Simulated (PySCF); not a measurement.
C4H5 (SMILES [CH]1C=CC1), doublet, geometry from GFN2-xTB. Base run: PBE0/6-31G in PySCF.

The PySCF input:
```python
from pyscf import gto, scf, dft

mol = gto.Mole()
mol.atom = '''
    C    -0.003219   -0.723110    0.740981
    C    -0.149261    0.654863    0.761359
    C     0.148714   -0.777764   -0.635420
    C     0.003237    0.727278   -0.745253
    H    -0.006562   -1.474258    1.510693
    H    -0.307031    1.399519    1.514564
    H     0.306363   -1.549606   -1.360768
    H     0.883934    1.260121   -1.103892
    H    -0.873533    1.076620   -1.290601
'''
mol.basis = '6-31g'
mol.charge = 0
mol.spin = 1
mol.verbose = 4
mol.build()

mf = dft.UKS(mol)
mf.xc = 'pbe0'
mf.kernel()
mo_i, mo_e, stable_i, stable_e = mf.stability(internal=True, external=False, return_status=True, nroots=6, tol=1e-6)
print('internally stable:', stable_i, ' externally stable:', stable_e)
if not stable_i:
    umf = mf.copy()
    umf.scf_summary = {}
    umf.kernel(umf.make_rdm1(mo_i, mf.mo_occ))
```

The bond that is stretched is that between atoms 5 and 1. A test that says stable can miss a lower solution.

Each row names what was changed in the base input (with any setting that the change needs).

| change | ΔE vs base (kcal/mol) | <S^2> | E after following the instability (Eh) | <S^2> there | stability test says |
|---|---|---|---|---|---|
| base | 0.000 | 0.790 | - | - | internally stable (external not tested) |
| bond × 1.25 | 18.07 | 0.790 | - | - | internally stable (external not tested) |
| bond × 1.5 | 49.40 | 0.791 | - | - | internally stable (external not tested) |
| bond × 1.8 | 84.3 | 0.810 | - | - | internally stable (external not tested) |
| bond × 2.2 | 119.9 | 0.790 | -154.91232 | 1.51 | internal instability |
| bond × 3.0 | 157.2 | 0.750 | -154.85754 | 1.58 | internal instability |

On stretching, the SCF can end on different states; <S^2> shows the spin contamination of each.
